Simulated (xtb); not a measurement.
Intended: F₃Sc, charge +1, doublet, geometry from GFN2-xTB (such geometries of metal compounds can be far from the true shape) (the multiplicity is a formal guess), GFN2-xTB in xtb.

Input for xtb:
```
$ xtb mol.xyz --gfn 2 --chrg 1 --uhf 1 --json

# file mol.xyz
3

Sc   -0.00000000    0.00000000    0.00000000
F    -1.53811347   -0.95326866    0.06508004
F    -0.00100793    1.67428990   -0.68956647
F     1.53912140   -0.72102124    0.62448643
```

Output, abridged:

```
   ID    Z sym.   atoms
    1   21 Sc     1
    2    9 F      2, 3

           -------------------------------------------------
          |                Calculation Setup                |
           -------------------------------------------------

           -------------------------------------------------
          |                 G F N 2 - x T B                 |
           -------------------------------------------------

          ...................................................
          :                      SETUP                      :
          :.................................................:
          :  # basis functions                  18          :
          :  # atomic orbitals                  17          :
          :  # shells                            7          :
          :  # electrons                        16          :
          :  max. iterations                   250          :
          :  Hamiltonian                  GFN2-xTB          :
          :  restarted?                      false          :
          :  GBSA solvation                  false          :
          :  PC potential                    false          :
          :  electronic temp.          300.0000000     K    :
          :  accuracy                    1.0000000          :
          :  -> integral cutoff          0.2500000E+02      :
          :  -> integral neglect         0.1000000E-07      :
          :  -> SCF convergence          0.1000000E-05 Eh   :
          :  -> wf. convergence          0.1000000E-03 e    :
          :  Broyden damping             0.4000000          :
          :  net charge                          1          :
          :  unpaired electrons                  1          :
          ...................................................

 iter      E             dE          RMSdq      gap      omega  full diag
   1     -9.7982094 -0.979821E+01  0.215E+01    1.08       0.0  T
   2    -10.0022625 -0.204053E+00  0.157E+01    5.10       1.0  T
   3    -10.0775391 -0.752766E-01  0.118E+01    2.78       1.0  T
   4    -10.0671452  0.103939E-01  0.608E+00    2.54       1.0  T
   5    -10.0792482 -0.121029E-01  0.161E+00    3.36       1.0  T
   6    -10.0801699 -0.921696E-03  0.792E-01    3.26       1.0  T
   7    -10.0804504 -0.280510E-03  0.264E-02    3.16       2.2  T
   8    -10.0804504 -0.224122E-07  0.104E-02    3.16       5.5  T
   9    -10.0804504 -0.320966E-09  0.110E-03    3.16      52.5  T
[...]
         :: total energy             -10.061619045863 Eh    ::
[...]
        12                         -0.6382958             -17.3689
        13                         -0.6321704             -17.2022
        14                         -0.6011873             -16.3591
        15                         -0.4448740             -12.1056
        16                         -0.1990764              -5.4171
        17                         -0.0540530              -1.4709
      -------------------------------------------------------------
                  HL-Gap            0.1162145 Eh            3.1624 eV
             Fermi-level           -0.7247298 Eh          -19.7209 eV

     #   Z          covCN         q      C6AA      α(0)
     1  21 Sc       1.288     1.294   255.290    33.947
     2   9 F        0.644    -0.147    10.729     3.866
     3   9 F        0.644    -0.147    10.729     3.866

 Mol. C6AA /au·bohr⁶  :        476.614634
 Mol. C8AA /au·bohr⁸  :      42628.239791
 Mol. α(0) /au        :         41.678735

Wiberg/Mayer (AO) data.
largest (>0.10) Wiberg bond orders for each atom

 ---------------------------------------------------------------------------
     #   Z sym  total        # sym  WBO       # sym  WBO       # sym  WBO
 ---------------------------------------------------------------------------
     1  21 Sc   2.593 --     3 F    1.296     2 F    1.296
     2   9 F    1.399 --     1 Sc   1.296     3 F    0.102
     3   9 F    1.399 --     1 Sc   1.296     2 F    0.102
 ---------------------------------------------------------------------------

Topologies differ in total number of bonds
Writing topology from bond orders to xtbtopo.mol

molecular dipole:
                 x           y           z       tot (Debye)
 q only:        0.428      -0.200       0.174
   full:        1.251      -0.586       0.508       3.742
molecular quadrupole (traceless):
                xx          xy          yy          xz          yz          zz
 q only:       -0.142      -1.154      -1.203       0.078       0.959       1.344
  q+dip:       -0.338      -1.396      -1.523      -0.009       1.321       1.861
   full:       -0.567      -3.565      -3.768       0.161       3.087       4.335

           -------------------------------------------------
          | TOTAL ENERGY              -10.061619045863 Eh   |
          | GRADIENT NORM               0.017763503632 Eh/α |
          | HOMO-LUMO GAP               3.162357208533 eV   |
           -------------------------------------------------

normal termination of xtb
```

Problem. What went wrong, and how is it mended?

Solution. The first line of the XYZ file counts one atom too few. The run ends without an error, but with the wrong result: -10.06162 Eh against -14.79635 Eh for the correct input (4.73 Eh). Signs: gap 3.16 eV in place of 4.43 eV; gradient norm 0.018 Eh/bohr in place of 0.000 Eh/bohr. Mend: give the true count.
```diff
 # file mol.xyz
-3
+4
```
